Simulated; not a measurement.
Values are calculated unless marked as measured or tabulated.
Removal energies from the protactinium ion Pa3+, [Rn] 5f(5/2: 2, 7/2: 0), by Delta-SCF beside the eigenvalue of the level emptied. Code: a radial shooting solver on a logarithmic mesh with Libxc functionals. Model: Dirac Kohn-Sham, BLYP, spin-unpolarised, spherical densities, finite nucleus; Fermi nuclear charge, rms radius of each element as measured or else 0.836 A^(1/3) + 0.57 fm. Sub-shells are occupied by j as written (lower j first in brackets).

| removed from | final configuration | Delta-SCF (eV) | -eigenvalue (eV) |
|---|---|---|---|
| 5f5/2 | [Rn] 5f(5/2: 1, 7/2: 0) | 30.939 | 24.199 |
| 6p3/2 | [Hg] 5f(5/2: 2, 7/2: 0) 6p(1/2: 2, 3/2: 3) | 47.372 | 41.773 |
| 6p1/2 | [Hg] 5f(5/2: 2, 7/2: 0) 6p(1/2: 1, 3/2: 4) | 56.315 | 50.203 |
| 6s1/2 | [Xe] 4f14 5d10 5f(5/2: 2, 7/2: 0) 6s1 6p6 | 73.775 | 67.207 |

Cost: 5 timed runs behind this needed 0.19 to 0.21 s of wall time each (median 0.2 s), on one thread (processor not recorded).
